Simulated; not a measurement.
Db III, configuration [Rn] 5f14 6d2 7s1 (the NIST ground configuration). Method: Dirac Kohn-Sham, PBE, spin-unpolarised, spherical densities, finite nucleus; open shells are shared between the two j in proportion to 2j + 1; Fermi nuclear charge, rms radius 5.96 fm (estimated from 0.836 A^(1/3) + 0.57 fm); computed with a radial shooting solver on a logarithmic mesh with Libxc functionals.

Radial electron density D(r) = 4 pi r^2 rho(r):

```
   r/bohr * D(r) (the largest magnitude, 210, reaches the edge; | marks zero)
 0.001477 |                  *
 0.002034 |                         *
 0.002801 |                                 *
 0.003888 |                                        *
 0.005355 |                                             *
 0.007374 |                                              *
  0.01016 |                                          *
   0.0141 |                                       *
  0.01941 |                                          *
  0.02673 |                                                  *
  0.03682 |                                                      *
  0.05111 |                                              *
  0.07038 |                                              *
  0.09693 |                                                      *
   0.1335 |                                           *
   0.1853 |                                     *
   0.2552 |                                        *
   0.3514 |                      *
   0.4839 |               *
   0.6718 |             *
   0.9252 |       *
    1.274 |   *
    1.755 | *
    2.436 |*
    3.354 *
    4.619 *
    6.361 *
```

D(r) has 5 maxima, at r = 0.00665, 0.0343, 0.0977, 0.236, 0.537 bohr, and minima at 0.0149, 0.0605, 0.170, 0.476 bohr, inside which lie 2.18, 10.70, 30.26, 63.81 electrons.

Timing: the run behind this took 0.22 s of wall time on one thread (processor not recorded).
